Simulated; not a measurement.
`CN[SiH](C)O` + `C[S][Zn][SH]` → `C[S][Zn][S]C` + `CN[SiH2]O`  (substitution at a C–Si bond)

Program: an electronic-structure code. Geometries: PBE0-D4/def2-TZVP. ΔE: electronic, gas phase. CCSD(T)/CBS is the MP2 limit (def2-TZVPP, def2-QZVPP) plus CCSD(T) − MP2 in def2-TZVPP, frozen cores. DFT in def2-TZVPP. Scalar relativity is left out up to krypton. One conformer a species, not always the lowest.

```json
{"level": "BLYP-D4", "ΔE (kcal/mol)": "16.8"}
{"level": "CAM-B3LYP-D4", "ΔE (kcal/mol)": "18.5"}
```

Question: What does CCSD(T)/CBS give? (An estimate is asked.)

Answer: The calculation gave: +18.4 kcal/mol. The listed levels differ from it by -1.6, 0.1 kcal/mol.

Largest T1 diagnostic among the species: 0.014.

From PBE to PBE0 (25 % exact exchange), in def2-TZVPP and without D4, ΔE moves by +1.0 kcal/mol. At CCSD(T), def2-SVP lies −1.2 kcal/mol from the extrapolated value and def2-TZVPP +0.2 kcal/mol.

Wall-clock times of runs on species here: CCSD(T)/def2-TZVPP single point (2 runs), 5.6 to 5.7 min each. They ran on 2 to 4 threads of Arm Neoverse V1 or Arm Neoverse V2. Shared hosts; development build.
